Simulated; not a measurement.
All-electron atom: neutral cerium in [Xe] 4f1 5d1 6s2.

Calculated with a radial shooting solver on a logarithmic mesh with Libxc functionals: scalar-relativistic Kohn-Sham, PBE, spin-polarised, spherical densities, point nucleus; open shells are filled with parallel spins first (spin-orbit coupling, left out, can overturn this in heavy ions).

Energy parts (hartree):
| part | energy |
|---|---|
| total | -8860.4696 |
| kinetic | 9391.7239 |
| electron-nucleus | -21463.2676 |
| Hartree | 3420.2851 |
| exchange-correlation | -209.2111 |

Orbitals (lengths in bohr, moments of r in powers of bohr; <r^-3> diverges for s and p1/2):
orbital,occ.,eigenvalue (hartree),<1/r>,<r^2>,<r^-3>,<r>
1s up,1,-1479.938,63.35,0.0008207,-,0.02457
1s down,1,-1479.938,63.35,0.0008207,-,0.02457
2s up,1,-236.9569,14.60,0.01306,-,0.1052
2s down,1,-236.9558,14.60,0.01306,-,0.1052
2p up,3,-212.2097,13.83,0.01041,7972,0.09237
2p down,3,-212.2089,13.83,0.01041,7972,0.09236
3s up,1,-51.02747,5.300,0.08871,-,0.2786
3s down,1,-51.01792,5.301,0.08868,-,0.2786
3p up,3,-43.15820,5.018,0.08875,1596,0.2767
3p down,3,-43.14863,5.019,0.08872,1596,0.2767
3d up,5,-31.98297,4.760,0.07582,218.6,0.2536
3d down,5,-31.97511,4.760,0.07578,218.7,0.2536
4s up,1,-10.33620,2.211,0.4581,-,0.6373
4s down,1,-10.30780,2.211,0.4580,-,0.6372
4p up,3,-7.76781,2.039,0.5176,343.6,0.6748
4p down,3,-7.73918,2.039,0.5174,343.7,0.6747
4d up,5,-4.07196,1.778,0.6423,38.69,0.7443
4d down,5,-4.04289,1.778,0.6421,38.70,0.7442
4f up,1,-0.20983,1.208,1.622,4.236,1.104
4f down,0,-0.18029,1.207,1.639,4.234,1.107
5s up,1,-1.50339,0.8721,2.587,-,1.518
5s down,1,-1.47465,0.8719,2.587,-,1.518
5p up,3,-0.86529,0.7432,3.508,49.90,1.759
5p down,3,-0.83676,0.7428,3.515,49.84,1.761
5d up,1,-0.12223,0.4540,10.19,2.451,2.908
5d down,0,-0.09935,0.4412,11.12,2.310,3.020
6s up,1,-0.14327,0.2928,20.90,-,4.297
6s down,1,-0.13000,0.2840,22.13,-,4.418

The highest occupied level is 5d up at -3.326 eV. The configuration is held as typed, so some empty levels lie below it. For comparison, the ionisation energy in NIST's Atomic Spectra Database is 5.539 eV (measured). In exact Kohn-Sham theory the highest level is minus the ionisation energy, but local and semilocal functionals leave it too shallow, through self-interaction and a potential that decays too fast; potentials with the right tail come closer. The density falls to 0.001 e/bohr^3 at r = 5.43 bohr.

Cost: the run behind this took 0.3 s on one thread (processor not recorded).
